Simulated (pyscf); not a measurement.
**H₃C–CH₂–N(CH₂–CH₃)–Ti(=NH)–NH₂, singlet**

Gas-phase minimum from PySCF at ωB97X-D3(BJ)/def2-SVP, one conformer. 

```
N
C 1 1.4510
H 2 1.1085 1 111.04
H 2 1.1096 3 105.75 1 119.47
C 1 1.4590 2 113.49 3 54.30
H 5 1.1003 1 108.53 2 154.33
H 5 1.1087 6 106.84 1 118.18
C 2 1.5257 3 108.64 4 116.96
H 8 1.1002 2 111.25 3 -59.17
H 8 1.1031 9 107.62 2 -121.98
H 8 1.1049 9 107.18 10 -116.26
C 5 1.5294 6 108.82 7 118.55
H 12 1.1018 5 109.43 6 58.40
H 12 1.1022 13 108.19 5 -121.87
H 12 1.1025 13 108.35 14 -116.62
Ti 1 1.9160 2 122.23 3 -119.99
N 16 1.6592 1 111.13 2 173.66
H 17 1.0182 6 106.46 5 145.52
N 16 1.9193 17 114.40 6 179.76
H 19 1.0179 16 123.95 17 1.67
H 19 1.0183 20 108.07 16 177.87
```

Properties at ωB97X-D3(BJ)/def2-SVP:

```json
{
  "harmonic_wavenumbers_unscaled": "30, 48, 91, 108, 145, 169, 202, 209, 237, 299, 313, 331, 407, 423, 449, 504, 536, 564, 586, 706, 798, 817, 925, 952, 1071, 1088, 1107, 1112, 1156, 1211, 1244, 1291, 1339, 1376, 1386, 1411, 1433, 1471, 1476, 1481, 1488, 1488, 1504, 1525, 3002, 3023, 3042, 3048, 3059, 3133, 3133, 3153, 3160, 3165, 3578, 3645, 3666 cm⁻¹",
  "zero_point_energy": "112.0 kcal/mol",
  "rotational_symmetry_number": "1",
  "Entropy of this conformer at 298 K and 1 atm, rigid rotor and harmonic oscillator, modes under 100 cm⁻¹ raised to 100": "442.2 J/(mol K)",
  "dipole_moment": "1.71 D"
}
```

Single-point totals, which compare only within one level:

| level | total energy (hartree) |
|---|---|
| ωB97X-D3(BJ)/def2-TZVP | -1174.27557 |
| PBE/def2-TZVP | -1173.52230 |
| r²SCAN/def2-TZVP | -1173.93848 |
| B3LYP-D3(BJ)/def2-TZVP | -1174.21267 |
| PBE0-D3(BJ)/def2-TZVP | -1173.57278 |
| M06-2X/def2-TZVP | -1173.94312 |
| ωB97M-D3(BJ)/def2-TZVP | -1174.26159 |

The lowest mode is so soft that the shape along it may change with the basis. Soft torsions are taken as harmonic, which can shift the entropy by several J/(mol K).
